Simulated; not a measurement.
A nudged elastic band was laid between two geometries of CH$_{5}$GaS$_{2}$ (9 atoms, charge 0, multiplicity 1).

Level of theory: RKS B3LYP-D4/def2-SVP.

```yaml
movable_images: 9
climbing_image: yes
spring: 5.0 eV/Å²
optimiser: quadratic models (default)
start_path: through a guess of the saddle point
force_threshold: 0.03 eV/Å
iteration_limit: 60
end_points: relaxed
```

First end point:

```xyz
9
Properties=species:S:1:pos:R:3
C -0.596 1.167 -0.441
Ga -0.803 -0.270 0.886
S 0.835 -1.774 1.177
S 2.363 -1.081 -0.131
H -1.004 2.116 -0.061
H -1.158 0.898 -1.352
H 0.462 1.292 -0.710
H -2.026 -0.574 1.825
H 2.014 -1.822 -1.212
```

Last end point:

```xyz
9
Properties=species:S:1:pos:R:3
C -0.650 1.131 -0.500
Ga -0.828 -0.298 0.839
S 0.612 -2.018 0.866
S 1.869 -1.623 -0.805
H -0.589 2.112 -0.002
H -1.539 1.141 -1.151
H 0.245 0.972 -1.117
H -1.903 -0.446 1.975
H 2.872 -1.017 -0.122
```

Question: What changes between the two ends?

Answer: No bond is made or broken. The dihedral Ga2–S3–S4–H9 goes from -93 to 97°.

Question: Give the energies along the band, and the barrier.

Answer: The run converged. The highest image is number 4 of 0 to 10, 0.176 eV above the first end and 0.179 eV above the last; the last end lies 0.002 eV below the first. A vibrational analysis at the climbing image gives one clearly imaginary mode, 227i cm⁻¹: a first-order saddle point.

```json
{"image": "0", "path coordinate (Å)": "0.00", "energy (eV)": "0.000", "dihedral Ga2–S3–S4–H9 (°)": "-93"}
{"image": "1", "path coordinate (Å)": "0.59", "energy (eV)": "0.007", "dihedral Ga2–S3–S4–H9 (°)": "-89"}
{"image": "2", "path coordinate (Å)": "1.19", "energy (eV)": "0.033", "dihedral Ga2–S3–S4–H9 (°)": "-73"}
{"image": "3", "path coordinate (Å)": "1.78", "energy (eV)": "0.112", "dihedral Ga2–S3–S4–H9 (°)": "-42"}
{"image": "4", "path coordinate (Å)": "2.37", "energy (eV)": "0.176", "dihedral Ga2–S3–S4–H9 (°)": "0"}
{"image": "5", "path coordinate (Å)": "3.10", "energy (eV)": "0.088", "dihedral Ga2–S3–S4–H9 (°)": "51"}
{"image": "6", "path coordinate (Å)": "3.84", "energy (eV)": "0.015", "dihedral Ga2–S3–S4–H9 (°)": "83"}
{"image": "7", "path coordinate (Å)": "4.57", "energy (eV)": "0.017", "dihedral Ga2–S3–S4–H9 (°)": "105"}
{"image": "8", "path coordinate (Å)": "5.30", "energy (eV)": "0.009", "dihedral Ga2–S3–S4–H9 (°)": "98"}
{"image": "9", "path coordinate (Å)": "6.03", "energy (eV)": "0.003", "dihedral Ga2–S3–S4–H9 (°)": "99"}
{"image": "10", "path coordinate (Å)": "6.76", "energy (eV)": "-0.002", "dihedral Ga2–S3–S4–H9 (°)": "97"}
```

Question: What is the geometry of the highest image?

Answer: 
```xyz
9
Properties=species:S:1:pos:R:3
C -0.452 1.068 -0.436
Ga -0.776 -0.331 0.916
S 0.626 -2.053 1.051
S 2.113 -1.731 -0.461
H -1.222 1.852 -0.385
H -0.462 0.632 -1.448
H 0.534 1.534 -0.275
H -1.917 -0.454 1.980
H 1.644 -0.564 -0.960
```

Question: What are the harmonic wavenumbers there?

Answer: 227i, 91, 120, 121, 175, 372, 412, 464, 556, 582, 712, 751, 861, 1218, 1431, 1432, 1974, 2669, 3029, 3120, 3138 cm⁻¹.

The band took 48 iterations and about 23 core-minutes.

The run took 12 min on 2 threads of Intel(R) Xeon(R) 6975P-C (Granite Rapids) (shared host), peak memory 0.28 GiB.
